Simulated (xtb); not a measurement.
Someone meant to run GFN2-xTB (xtb 6.7.1) on Cl₂Ge (SMILES [Cl][Ge][Cl]), singlet, at a GFN2-xTB geometry, atoms displaced at random by about 0.06 Å a coordinate.

Here is a job for xtb.
```
$ xtb mol.xyz --gfn 2 --chrg 0 --uhf 0 --opt --iterations 3 --json

# file mol.xyz
3

Ge     0.06709666    -0.00032760     0.73910002
Cl     1.01760080     1.31851443    -0.71319035
Cl    -0.96167744    -1.27987666    -0.65536563
```

Output, abridged:

```
          :  Broyden damping             0.4000000          :
          :  net charge                          0          :
          :  unpaired electrons                  0          :
          ...................................................

 iter      E             dE          RMSdq      gap      omega  full diag
   1    -10.9473969 -0.109474E+02  0.236E+01    2.04       0.0  T
   2    -11.0375495 -0.901526E-01  0.112E+01    4.91       1.0  T
   3    -11.1604591 -0.122910E+00  0.103E+01    3.32       1.0  T

   *** convergence criteria cannot be satisfied within 3 iterations ***

         #    Occupation            Energy/Eh            Energy/eV
      -------------------------------------------------------------
         1        2.0000           -1.0683752             -29.0720
       ...           ...                  ...                  ...
         3        2.0000           -0.6801548             -18.5080
         4        2.0000           -0.4856676             -13.2157
         5        2.0000           -0.4728615             -12.8672
         6        2.0000           -0.4655809             -12.6691
         7        2.0000           -0.4515730             -12.2879
         8        2.0000           -0.4386408             -11.9360
ERROR STOP

Error termination. Backtrace:
         9        2.0000           -0.4368630             -11.8876 (HOMO)
        10                         -0.3148411              -8.5673 (LUMO)
        11                         -0.2078742              -5.6565
        12                         -0.1922484              -5.2313
        13                         -0.0311358              -0.8472
        14                         -0.0162186              -0.4413
       ...                                ...                  ...
        27                          0.9435134              25.6743
      -------------------------------------------------------------
                  HL-Gap            0.1220219 Eh            3.3204 eV
             Fermi-level           -0.3758520 Eh          -10.2275 eV

########################################################################
[ERROR] Program stopped due to fatal error
-3- Single point calculation terminated
-2- xtb_calculator_singlepoint: Electronic structure method terminated
-1- scf: Self consistent charge iterator did not converge
########################################################################

abnormal termination of xtb
```

Problem. What went wrong, and how is it mended?

Solution. --iterations 3 is too few SCF cycles. The run doesn't converge: `-1- scf: Self consistent charge iterator did not converge`. Mend: leave the default.
```diff
-$ xtb mol.xyz --gfn 2 --chrg 0 --uhf 0 --opt --iterations 3 --json
+$ xtb mol.xyz --gfn 2 --chrg 0 --uhf 0 --opt --json
```
The mended run converges to -11.16815 Eh.
